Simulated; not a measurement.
Consider the formal exchange of groups at a Ge–Si bond: `[OH][Ge]([F])([F])[SiH3]` + CH₄ → `[CH3][Ge]([OH])([F])[F]` + SiH₄.

Calculated with an electronic-structure code (gas phase, PBE0-D4/def2-TZVP geometries, no zero-point term in ΔE). CCSD(T)/CBS is the MP2 limit (def2-TZVPP, def2-QZVPP) plus CCSD(T) − MP2 in def2-TZVPP, frozen cores. This one scheme is used for every species. DFT in def2-TZVPP. For Ge outer-core shells are correlated without core-valence functions, which leaves a few kJ/mol of doubt a bond. Scalar relativity is left out up to krypton. Each species was taken in one conformer, which may not be the lowest.

`[OH][Ge]([F])([F])[SiH3]`:

Cartesian coordinates in Å:
```
O 0.076 0.455 -2.017
Ge 0.400 0.641 -0.305
F 2.117 0.732 -0.100
F -0.107 2.233 0.153
Si -0.596 -1.063 1.019
H 0.458 1.152 -2.559
H -0.234 -0.794 2.430
H -0.053 -2.363 0.562
H -2.062 -0.991 0.817
```

CH₄:

Cartesian coordinates in Å:
```
C 0.000 0.000 0.000
H -0.967 -0.137 -0.484
H 0.781 -0.447 -0.615
H -0.012 -0.481 0.978
H 0.198 1.065 0.121
```

`[CH3][Ge]([OH])([F])[F]`:

```xyz
9

C     1.208    0.594    0.129
Ge   -0.517   -0.228    0.187
O    -1.093   -0.680   -1.399
F    -0.539   -1.630    1.193
F    -1.701    0.789    0.925
H     1.160    1.494   -0.483
H     1.926   -0.103   -0.303
H     1.517    0.856    1.141
H    -1.961   -1.092   -1.390
```

SiH₄:

Cartesian coordinates in Å:
```
Si 0.000 0.000 0.000
H 0.826 0.785 -0.952
H 0.089 0.609 1.351
H 0.499 -1.397 0.053
H -1.414 0.004 -0.452
```

| level | ΔE (kJ/mol) |
| --- | --- |
| LDA (SPW92) | 22.6 |
| PBE-D4 | 28.2 |
| revPBE-D4 | 26.2 |
| PBE | 27.4 |
| BLYP | 25.8 |
| r2SCAN | 19.8 |
| PBE0 | 21.2 |
| CCSD/CBS(def2) | 12.1 |

Task: What does CCSD(T)/CBS give? (Best estimate.)

Result: the program gave: +13.2 kJ/mol. The listed levels differ from it by 9.4, 15.0, 13.0, 14.2, 12.6, 6.6, 8.0, -1.1 kJ/mol.

Task: What do rigid-rotor, harmonic-oscillator terms from PBE0-D4/def2-TZVP frequencies (298.15 K, 1 bar) make of the CCSD(T)/CBS value? (Best estimate.)

Result: The calculation gave: ΔZPE = -4.7 kJ/mol, ΔH = +6.6 kJ/mol, ΔS = -5 J/(mol·K), ΔG = +8.1 kJ/mol.

Largest T1 diagnostic among the species: 0.013.

From BLYP to BHLYP (50 % exact exchange), in def2-TZVPP and without D4, ΔE moves by −11.6 kJ/mol. Leaving LDA and LC-ωPBE aside and taking each functional with its dispersion term where it has one, the values, not all of them listed here, spread over 15.2 kJ/mol, from PBE-QIDH to PBE-D4. LDA lies −4.8 kJ/mol from PBE without D4.

CCSD(T)/CBS has its own doubt, a few kJ/mol and more with outer-core shells, so smaller differences from it don't rank the levels.

Wall-clock times of runs on species here (5 to 9 atoms): PBE-D4/def2-TZVPP single point (4 runs), 0.3 to 2.1 s each on 2 to 4 threads; PBE0-D4/def2-TZVPP single point (4 runs), 0.25 to 3 s each on 2 to 4 threads; LC-wPBE/def2-TZVPP single point, 2.4 s on 4 threads; PBE0-D4/def2-TZVP relaxation (4 runs), 0.85 to 28 s each on 2 to 4 threads; MP2/def2-QZVPP single point (2 runs), 16 to 19 s each on 4 threads; CCSD(T)/def2-TZVPP single point (4 runs), 0.55 s to 3.4 min each on 2 to 4 threads. The processor was Arm Neoverse V2 (where recorded). Some hosts were shared, and the program was a development build.
